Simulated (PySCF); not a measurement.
**Polarisability and C₆ of At (astatine, neutral)**

[Xe] 4f14 5d10 6s2 6p5, 2P determinant. Calculation: PySCF 2.14, in aug-cc-pVTZ-PP with ECP60MDF (6s5p4d2f, 55 functions); scalar relativity through the core potential. Coupled (time-dependent) response in atomic units; α is the mean over directions.

| method | mean α (bohr³) | α xx, yy, zz | C₆ (like pair) | S(−4) |
| --- | --- | --- | --- | --- |
| UHF | 38.14 | 34.40, 40.01, 40.01 | 461.3 | 277.8 |
| PBE | 41.62 | 37.07, 43.90, 43.90 | 511.8 | 361.6 |
| PBE0 | 39.91 | 35.73, 42.00, 42.00 | 486.9 | 318.5 |
| B3LYP | 40.46 | 36.16, 42.61, 42.61 | 492.6 | 337.0 |
| BP86 | 41.62 | 37.10, 43.88, 43.88 | 510.7 | 362.0 |

S(−4) is the Cauchy moment in α(ω) = α(0) + S(−4) ω² + …

Reference α: 42 ± 4 bohr³ (recommended; Schwerdtfeger and Nagle, table of static dipole polarizabilities (2023 update)). Published C₆: 351.0 (Gould and Bucko (2016)).

Spin-orbit coupling is absent.

α(iu) at UHF:

```tsv
u (hartree)	α(iu) (bohr³)
0	38.14
0.0500	37.46
0.100	35.61
0.200	30.06
0.300	24.32
0.500	15.85
0.750	9.997
1.00	6.870
1.50	3.889
2.00	2.551
3.00	1.370
5.00	0.5858
```

A single London oscillator, α(iu) = α/(1 + u²/ω²), gives C₆ = (3/4) ω α². Matching the computed C₆ needs ω = 4 × 461.3 / (3 × 38.14²) = 0.423 hartree.

The components differ because the open shell of this determinant is not spherical; for a pure term their mean is the scalar polarisability.

Energies and moments cover only the electrons outside the core potential. Spin-orbit coupling, absent here, splits the open shell strongly.
